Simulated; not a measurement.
`BC([SiH3])B[SiH3]` + `OCF` → `FCOB[SiH3]` + `BC[SiH3]`  (ligand exchange at a B–C bond)

Calculated with an electronic-structure code (gas phase, PBE0-D4/def2-TZVP geometries, no zero-point term in ΔE). CCSD(T)/CBS adds triple-zeta CCSD(T) − MP2 to the extrapolated MP2 energy (def2 sets, frozen cores). Functionals use def2-TZVPP. Each species was taken in one conformer, which may not be the lowest.

```json
{"level": "PBE-D4", "ΔE (kcal/mol)": "-19.0"}
{"level": "ωB97M-V", "ΔE (kcal/mol)": "-21.7"}
{"level": "B2PLYP", "ΔE (kcal/mol)": "-24.6"}
{"level": "r2SCAN", "ΔE (kcal/mol)": "-21.5"}
{"level": "MP2/def2-TZVPP", "ΔE (kcal/mol)": "-20.8"}
{"level": "SCS-MP2/def2-TZVPP", "ΔE (kcal/mol)": "-23.0"}
{"level": "CCSD/def2-TZVPP", "ΔE (kcal/mol)": "-23.2"}
{"level": "HF/CBS(def2)", "ΔE (kcal/mol)": "-29.9"}
```

Task: What does CCSD(T)/CBS give? (Estimate.)

Result: Computed: -21.2 kcal/mol. The listed levels differ from it by 2.2, -0.5, -3.4, -0.3, 0.4, -1.8, -2.0, -8.7 kcal/mol.

Largest T1 diagnostic among the species: 0.014.

The D4 term adds +2.7 kcal/mol with B3LYP and +1.5 kcal/mol with PBE0; it sums over pairs of atoms, weighted by their polarisabilities, and B3LYP, whose exchange is more repulsive, gets the larger term. In def2-TZVPP, CCSD(T) changes the Hartree–Fock value by +7.8 kcal/mol (the triples alone add +1.1 kcal/mol) and MP2 changes it by +9.1 kcal/mol.

B3LYP here is the variant with VWN-RPA as its local correlation; programs differ in this.

CCSD(T)/CBS has its own doubt, a few kJ/mol and more with outer-core shells, so smaller differences from it don't rank the levels.

Wall-clock times of runs on species here (6 to 15 atoms): PBE0-D4/def2-TZVPP single point (4 runs), 0.9 to 4.3 s each; B97M-V/def2-TZVPP single point (3 runs), 2.7 to 11 s each; PBE0-D4/def2-TZVP relaxation (4 runs), 6.5 to 61 s each; PBE0-D4/def2-TZVP vibrational analysis (3 runs), 24 s to 2.7 min each. They ran on 2 to 4 threads of various AMD EPYC and Arm Neoverse processors (where recorded). Some hosts were shared, and the program was a development build.
